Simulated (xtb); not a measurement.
C7H7, charge +1, singlet, at a GFN2-xTB geometry (a state made from the parent by changing its charge).

Input for xtb:
```
$ xtb mol.xyz --gfn 2 --chrg 1 --json

# file mol.xyz
14

C      2.34129826    -0.21655659     0.05068225
C      0.98372128    -0.09098855     0.02129468
C      0.36545783     1.20304643    -0.09717360
C     -0.99884820     1.31494941    -0.12549295
C     -1.79670657     0.16618500    -0.03889343
C     -1.22744224    -1.10903038     0.07730028
C      0.13419233    -1.24926119     0.10798957
H      2.99070435     0.64507954    -0.01356934
H      2.81836484    -1.18238495     0.13931866
H      0.99765768     2.07642624    -0.16266020
H     -1.46705020     2.28376604    -0.21426102
H     -2.87317149     0.26575180    -0.06219574
H     -1.86869580    -1.97522876     0.14205189
H      0.59215442    -2.22347469     0.19707497
```

Problem. What does this run give for the HOMO-LUMO gap, partial charges in atom order, total energy?

Solution. 
```
Item                                                                                                                                                       Value
-----------------------------  ---------------------------------------------------------------------------------------------------------------------------------
HOMO-LUMO gap                                                                                                                                            1.82 eV
partial charges in atom order  C1 0.00, C2 0.06, C3 0.02, C4 0.00, C5 0.04, C6 0.00, C7 0.02, H8 0.14, H9 0.14, H10 0.11, H11 0.11, H12 0.12, H13 0.11, H14 0.11
total energy                                                                                                                                         -18.0386 Eh
```
